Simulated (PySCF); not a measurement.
## Rn⁺: ionisation energy

Rn⁺ [Xe] 4f14 5d10 6s2 6p5 (2P) → Rn²⁺ [Xe] 4f14 5d10 6s2 6p4 (3P), as a difference of total energies. All numbers are calculated (PySCF 2.14, scalar relativity by spin-free X2C-1e, in ANO-RCC-VTZP). Correlated levels: valence: [Xe] 4f14 5d10 frozen; valence and next inner shell: [Kr] 4d10 4f14 frozen. The calculations carry no spin-orbit coupling.

| method | ionisation energy (eV) |
| --- | --- |
| UHF | 18.857 |
| LDA | 20.198 |
| PBE | 19.843 |
| PBE0 | 19.880 |
| r2SCAN | 19.826 |
| TPSS | 19.834 |
| TPSSh | 19.853 |
| PBEsol | 19.880 |
| MP2 (valence) | 19.614 |
| SCS-MP2 (valence) | 19.629 |
| MP2 (valence and next inner shell) | 19.864 |
| SCS-MP2 (valence and next inner shell) | 19.803 |

How much does correlation contribute at MP2 (valence and next inner shell)?

19.864 − (18.857) = 1.007 eV, measured against UHF.

Spin-orbit coupling is strong in these open shells (close to jj coupling). The scalar numbers leave it out and a first-order estimate fails, so it can dominate the gap to the real levels.

Errors of the correlated levels include the incompleteness of this basis and the frozen core.

For comparison: 18.99 ± 0.06 eV (theoretical estimate listed by NIST; NIST Atomic Spectra Database, ionization energies).
